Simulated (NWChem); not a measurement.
```csv
,SMILES,formula,geometry optimised at
A,[SeH][Te][SeH],H2TeSe2,PBE-D3(BJ)/def2-SVP
B,[SH][Zn][SeH],ZnH2SeS,PBE0/def2-SVP
C,OB(Cl)I,BHOICl,PBE0/def2-SVP
D,CBBr,CH4BBr,PBE0/def2-SVP
```

Rank by vertical ionisation energy (ΔSCF), lowest first, as NWChem gives it at PBE/def2-SVP; def2 core potentials past Kr. Flexible species stand in one conformer each, which need not be the lowest.

A (8.41 eV), B (8.72 eV), C (9.64 eV), D (10.08 eV)
